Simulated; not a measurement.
Cd(OMe)2 (C₂H₆CdO₂), relaxed as a singlet with RKS B3LYP-D4/def2-SVP, starting from the GFN1-xTB geometry. Force threshold 0.02 eV/Å.

In the def2 sets Cd takes a core potential; there is no spin–orbit coupling.

Start:

```xyz
11

Cd    0.018    0.000   -0.046
O    -1.772   -0.453   -0.716
C    -2.780    0.465   -1.027
H    -3.096    1.072   -0.162
H    -3.659   -0.108   -1.367
H    -2.500    1.154   -1.843
O     1.781    0.453    0.690
C     2.776   -0.465    1.037
H     2.468   -1.150    1.845
H     3.644    0.107    1.403
H     3.120   -1.075    0.185
```

| step | energy (eV) | largest force component (eV/Å) | SCF passes |
| --- | --- | --- | --- |
| 1 | -10826.1832 | 0.289 | 16 |
| 2 | -10826.1958 | 0.126 | 22 |
| 3 | -10826.1982 | 0.023 | 22 |
| 4 | -10826.1983 | 0.003 | 16 |

Force components are those of the run's own axes.

End:

```
atom    x (Å)    y (Å)    z (Å)
 Cd1   0.0017   0.0000  -0.0051
  O2  -1.7798  -0.4877  -0.7070
  C3  -2.7679   0.4523  -1.0278
  H4  -3.0947   1.0742  -0.1673
  H5  -3.6657  -0.0890  -1.3839
  H6  -2.4766   1.1510  -1.8407
  O7   1.7833   0.4877   0.6965
  C8   2.7674  -0.4522   1.0290
  H9   2.4662  -1.1532   1.8364
 H10   3.6600   0.0889   1.3985
 H11   3.1060  -1.0718   0.1714
```

By distances, no bond broke or formed. The bond that changes most is Cd1–O7, from 1.96 to 1.98 Å (atoms count from 1).

No frequencies were taken in this run, so the end may be a saddle point.

Hardware: 4 threads of Arm Neoverse V1 on a shared host. Wall time 6 s.
